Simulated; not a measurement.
Reaction (redistribution): `[NH2][Sn]([Cl])([Cl])[Cl]` + `N#CB(F)Cl` → `N#[C][Sn]([Cl])([Cl])[Cl]` + `NB(F)Cl`

Program: an electronic-structure code. Geometries: PBE0-D4/def2-TZVP. ΔE: electronic, gas phase. CBS: MP2 limit from def2 TZ/QZ plus the TZ coupled-cluster correction, frozen cores. This one scheme is used for every species. def2 core potentials past Kr. For Sn outer-core shells are correlated without core-valence functions, which leaves a few kJ/mol of doubt a bond. Each species was taken in one conformer, which may not be the lowest.

```json
{"species": "`[NH2][Sn]([Cl])([Cl])[Cl]`", "CCSD(T)/CBS(def2) energy (Eh)": "-1649.42005"}
{"species": "`N#CB(F)Cl`", "CCSD(T)/CBS(def2) energy (Eh)": "-677.20405"}
{"species": "`N#[C][Sn]([Cl])([Cl])[Cl]`", "CCSD(T)/CBS(def2) energy (Eh)": "-1686.23005"}
{"species": "`NB(F)Cl`", "CCSD(T)/CBS(def2) energy (Eh)": "-640.42619"}
```

**Question.** Work out ΔE.

**Answer.** ΔE = (-1686.23005) + (-640.42619) − (-1649.42005) − (-677.20405) = -0.03214 Eh = -20.2 kcal/mol.

Largest T1 diagnostic among the species: 0.014.

At CCSD(T), def2-SVP lies −2.3 kcal/mol from the extrapolated value and def2-TZVPP −0.4 kcal/mol. From BLYP to BHLYP (50 % exact exchange), in def2-TZVPP and without D4, ΔE moves by −3.7 kcal/mol.

Wall times of runs on species here (5 to 7 atoms): PBE0-D4/def2-TZVPP single point (4 runs), 1.9 to 10 s each; PBE0-D4/def2-TZVP vibrational analysis (4 runs), 48 s to 8.9 min each. They ran on 2 to 4 threads of AMD EPYC 7R13 or Arm Neoverse V1 (where recorded). Some hosts were shared, and the program was a development build.
